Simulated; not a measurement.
Coupled-cluster diagnostics for the cluster BeC₄.

Geometry of the singlet (PBE0-D4/def2-TZVP):

```tsv
atom	x (Å)	y (Å)	z (Å)
Be1	1.202	-0.077	-0.411
C2	-0.579	-0.143	-0.298
C3	0.346	0.389	1.022
C4	-0.042	-0.512	-1.379
C5	-0.927	0.343	1.065
```

Correlated methods freeze 4 core orbitals. Another isomer (singlet) lies 0.90 eV lower at PBE0-D4/def2-TZVP; other spin states weren't run for this one.

Q: Estimate the CCSD(T) correlation energy, the shares of MP2 and (T), T1 and the reference's ⟨S²⟩ for: charge 0, singlet, own geometry in def2-TZVPP; and the rough time on 4 threads of Arm Neoverse V1 on a shared host.

A: 
| state | basis | correlation (eV) | MP2 share (%) | (T) share (%) | T1 | ⟨S²⟩ (pure) | wall time | remarks |
| --- | --- | --- | --- | --- | --- | --- | --- | --- |
| charge 0, singlet, own geometry | def2-TZVPP | -19.243 | 92.8 | 6.5 | 0.029 | 0.00 (0.00) | 9.5 s | large T1 (0.029), restricted SCF unstable |
Customary marks for T1 are 0.02 (closed shells), 0.045 (open shells) and about 0.05 (3d metals). T1 exceeds 0.02 in 1 of 1 rows and 0.045 in 0; the higher it lies, the less the single-reference result can be trusted.
